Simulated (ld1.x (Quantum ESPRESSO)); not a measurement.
## Am: what ld1.x (Quantum ESPRESSO) 7.5 does with a changed input

Command:

```bash
ld1.x < Am.in > Am.out
```

Input:

```
&input
   title='Am', zed=95., rel=1, dft='PZ', iswitch=3,
   config='[Rn] 5f7 6d0 7s2 7p0',
   nld=4, rlderiv=4.10, eminld=-6.0, emaxld=5.0, deld=0.02
 /
 &inputp
   pseudotype=3, lpaw=.true., tm=.true., lloc=-1, rcloc=0.95,
   nlcc=.true., rcore=0.65,
   which_augfun='PSQ', rmatch_augfun=0.80,
   file_pseudopw='Am.UPF', file_wfcaegen='ae.wfc', file_wfcncgen='nc.wfc', file_beta='beta', file_chi='chi', file_wfcusgen='us.wfc'
 /
8
6S  1  0   2.00   0.00  1.75  1.80  0.0
7S  2  0   2.00   0.00  1.75  1.80  0.0
6P  2  1   6.00   0.00  2.45  3.35  0.0
7P  3  1   0.00   0.00  2.45  3.35  0.0
6D  3  2   0.00   0.00  2.85  3.80  0.0
6D  3  2   0.00   2.45  2.85  3.80  0.0
5F  4  3   7.00   0.00  0.85  1.00  0.0
5F  4  3   0.00   25.0  0.85  1.00  0.0
 &test
   configts(1)='5f7 6s2 6p6 6d0 7s2 7p0'
 /
```

This is an input that runs to its end, with one change: energy of the extra wave 5F set to 25.0 Ry. The unchanged file is no sound one. Note: ghost state, extra bound levels that the all-electron valence spectrum of the same l lacks: d at -74.1 eV (s, p not tested). A true bound ghost makes a file unfit for plane-wave use. Its overlap operator is not positive definite in a basis up to 400 Ry (lowest eigenvalue s -0.02, p -1.55), so the file is unfit for use: the generalised eigenproblem breaks down once the basis is large enough, and its test numbers describe a broken file.

How does the run end?

The program stops during the generation: "compute_chi: chi too large beyond r_c".

```
      Wfc-us  6D rcutus= 3.842  Estimated cut-off energy=     7.75 Ry
      Wfc-us  6D rcutus= 3.842  Estimated cut-off energy=     9.01 Ry
      Wfc-us  5F rcutus= 0.996  Estimated cut-off energy=   153.90 Ry
      Wfc-us  5F rcutus= 0.996  Estimated cut-off energy=   273.77 Ry
      l=   3 integral=    0.001221115 r(ikk)     1.128763864

 %%%%%%%%%%%%%%%%%%%%%%%%%%%%%%%%%%%%%%%%%%%%%%%%%%%%%%%%%%%%%%%%%%%%%%%%%%%%%%
     Error in routine compute_chi (1):
     chi too large beyond r_c
 %%%%%%%%%%%%%%%%%%%%%%%%%%%%%%%%%%%%%%%%%%%%%%%%%%%%%%%%%%%%%%%%%%%%%%%%%%%%%%

     stopping ...
```

Run times: of two timed runs behind this (1 unconverged or failed), the shorter lasted 0.25 s of wall time and the longer 5.1 s, on one thread (processor not recorded).
